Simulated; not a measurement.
The einsteinium ion Es+, 98 electrons, occupied as [Rn] 5f11 7s1. Calculated with a radial shooting solver on a logarithmic mesh with Libxc functionals: scalar-relativistic Kohn-Sham, Slater X-alpha with alpha = 0.772, spin-unpolarised, spherical densities, finite nucleus; Fermi nuclear charge, rms radius 5.85 fm (estimated from 0.836 A^(1/3) + 0.57 fm).

Normalised radial functions P(r) = r R(r), r in bohr:

r	5f	7s
0.001814	0.0000	0.0378
0.002478	0.0000	0.0428
0.003413	0.0000	0.0465
0.0047	0.0000	0.0471
0.00642	0.0000	0.0427
0.008842	0.0001	0.0305
0.01218	0.0004	0.0084
0.01677	0.0013	-0.0224
0.02291	0.0039	-0.0533
0.03155	0.0111	-0.0696
0.04344	0.0299	-0.0488
0.05935	0.0719	0.0138
0.08174	0.1583	0.0846
0.1126	0.2995	0.0817
0.1538	0.4588	-0.0280
0.2118	0.5314	-0.1319
0.2916	0.3541	-0.0462
0.3984	-0.1043	0.1500
0.5487	-0.6689	0.1421
0.7556	-0.9947	-0.1369
1.032	-0.9498	-0.2965
1.422	-0.6813	-0.0817
1.958	-0.3935	0.3326
2.674	-0.1913	0.5972
3.683	-0.0738	0.5665
5.072	-0.0211	0.3309
6.929	-0.0041	0.1164
9.542	-0.0004	0.0206

5f: eigenvalue -12.171 eV, 1 radial node at r = 0.375 bohr, <r> = 1.13 bohr, 90 % of the charge inside 1.83 bohr. 7s: eigenvalue -9.404 eV, 6 radial nodes at r = 0.0134, 0.0560, 0.144, 0.314, 0.656, 1.52 bohr, <r> = 3.49 bohr, 90 % of the charge inside 5.06 bohr.

Run time: the run behind this took 0.13 s on one thread (processor not recorded).
